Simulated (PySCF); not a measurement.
Four-centre ligand exchange

Start structure (CH$_{9}$BN$_{2}$, singlet), relaxed at PBE0-D4/def2-TZVP:

```
13
angstrom
B 0.2569 0.7225 0.5137
N 0.4425 -0.7389 0.3163
C -0.6936 -1.6290 0.3629
H 1.1684 1.2631 1.1109
H -0.8493 1.0728 0.8917
H 1.2400 1.1500 -1.4370
N 0.3535 1.4155 -1.0198
H 1.2334 -1.1284 0.8030
H -1.1525 -1.7211 1.3600
H -1.4802 -1.2717 -0.3094
H -0.4241 -2.6361 0.0265
H 0.2850 2.4283 -0.9913
H -0.3868 1.0551 -1.6134
```

The step: CH₆BN ([BH2][NH][CH3]) + NH₃ → BNH₄ ([BH2][NH2]) + CH₅N ([CH3][NH2]) (still joined by a long B–N bond); bonds formed: N2–H6; dative contacts that become bonds: B1–N7; bonds broken: H6–N7; bonds weakened to dative contacts: B1–N2. Computed with PySCF 2.14 with density fitting (its default auxiliary sets; JK sets also for MP2 and CCSD(T)) (basis: def2-TZVPP and def2-QZVPP); correlated methods freeze the cores. Extrapolation: Hartree–Fock as exp(−7.88 √X), correlation as X^−2.97. Energies below are by CCSD(T) at an estimated basis limit (MP2 extrapolated from triple and quadruple zeta, plus CCSD(T) − MP2 in triple zeta).

Question: What are the electronic barrier and the energy of the step, from the start structure to the end structure? (An estimate is asked for; the value comes from the calculation.)

Answer: The calculation gives: Barrier 71.4 kJ/mol; step energy -19.3 kJ/mol (downhill); reverse barrier, their difference, 90.7 kJ/mol. Barrier and step energy count from the start structure, the reverse barrier from the end structure.

The saddle point: One imaginary mode of 1441i cm⁻¹.
| pair | start (Å) | saddle (Å) | end (Å) |
| --- | --- | --- | --- |
| B1–N7 | 1.69 | 1.60 | 1.49 |
| N2–H6 | 2.70 | 1.33 | 1.02 |
| B1–N2 | 1.49 | 1.59 | 1.67 |
| H6–N7 | 1.02 | 1.28 | 2.67 |

Zero-point energy (harmonic, PBE0-D4): ZPE is 305.5 kJ/mol at the start and 294.6 kJ/mol at the saddle, so the barrier goes from 71.4 to 60.5 kJ/mol.

No T1 diagnostic of these runs exceeds 0.010.

Labels in which every atom is bracketed show which atoms are joined, not bond orders.

For scale, one of the runs: CCSD(T)/def2-TZVPP, 250 basis functions, launched by `OMP_NUM_THREADS=4 python run.py`. The run took 19 min on 4 CPU threads of an Arm Neoverse V2 (shared host), with 5.4 GiB of host memory at its peak.
